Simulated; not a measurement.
Reactions of CH3GeNO (`O=C=[N][GeH3]`).

Isolated molecules relaxed with PBE0-D4/def2-TZVP; ΔE leaves out vibrations. CBS: MP2 limit from def2 TZ/QZ plus the TZ coupled-cluster correction, frozen cores. This one scheme is used for every species. Double bonds are as drawn, so ΔE can hold a change between cis and trans. DFT in def2-TZVPP. B3LYP here is the variant with VWN-RPA as its local correlation; programs differ in this. No spin–orbit coupling; open shells (•) take unrestricted orbitals. For Ge outer-core shells are correlated without core-valence functions, which leaves a few kJ/mol of doubt a bond. Scalar relativity is left out up to krypton. Each species was taken in one conformer, which may not be the lowest.

| reaction | CCSD/CBS(def2) (kcal/mol) | ωB97X-V (kcal/mol) | PBE0-D4 (kcal/mol) | B3LYP-D4 (kcal/mol) |
| --- | --- | --- | --- | --- |
| `O=C=[N][GeH3]` + `[CH3]`• → `O=C=[N][GeH2]`• + CH₄ | -21.0 | -23.1 | -24.7 | -24.7 |
| `O=C=[N][GeH3]` + `C=C[SiH2]S` → `C=C[SiH2][S][GeH3]` + `N=C=O` | -1.7 | -1.8 | -4.2 | -2.9 |
| `O=C=[N][GeH3]` + CH₃SH → `C[S][GeH3]` + `N=C=O` | 0.1 | 0.0 | -2.2 | -1.0 |
| `O=C=[N][GeH3]` + `OC(O)F` → `OC(F)[O][GeH3]` + `N=C=O` | 2.6 | 1.5 | 2.4 | 1.1 |
| `O=C=[N][GeH3]` + `F[Si]([SiH3])(Cl)Cl` → `F[Si](Cl)(Cl)[GeH3]` + `O=C=N[SiH3]` | -14.6 | -13.3 | -13.7 | -14.7 |
| `O=C=[N][GeH3]` + `O[SiH](F)F` → `F[SiH](F)[O][GeH3]` + `N=C=O` | 0.5 | 0.0 | 0.5 | -0.6 |
| `O=C=[N][GeH3]` + `F[SiH]1CN1` → `F[SiH]1C[N]1[GeH3]` + `N=C=O` | 4.3 | 4.6 | 3.9 | 3.6 |
| `O=C=[N][GeH3]` + `C1[SiH2]S1` → `[GeH3][SiH]1CS1` + `N=C=O` | 4.9 | 5.1 | 1.5 | 3.6 |
| `O=C=[N][GeH3]` + `BOC(O)O` → `OC(O)[O][GeH3]` + `BN=C=O` | 10.3 | 9.7 | 9.2 | 8.7 |
| `O=C=[N][GeH3]` + `N/C(Cl)=[CH]/[AlH2]` → `N/C(Cl)=[CH]/[GeH3]` + `O=C=[N][AlH2]` | -18.6 | -17.1 | -16.7 | -17.1 |

Task: Give the CCSD(T)/CBS values in the same order. (Estimate.)

Result: The calculation gave: -21.9, -2.8, -0.6, 2.1, -14.2, 0.4, 3.8, 4.0, 10.2, -18.4 kcal/mol.

Largest T1 diagnostic: 0.018, for `N=C=O`.

Wall times of runs on species here (4 to 13 atoms): PBE0-D4/def2-TZVPP single point (26 runs), 0.25 to 5.5 s each on 2 to 4 threads, plus one NVIDIA H100 GPU for one of the runs; PBE0-D4/def2-TZVP vibrational analysis (19 runs), 1.7 s to 3.6 min each on 2 to 4 threads, plus one NVIDIA H100 GPU for one of the runs. They ran on various AMD EPYC, Arm Neoverse and Intel Xeon processors (where recorded). Some hosts and some GPUs were shared, and the program was a development build.
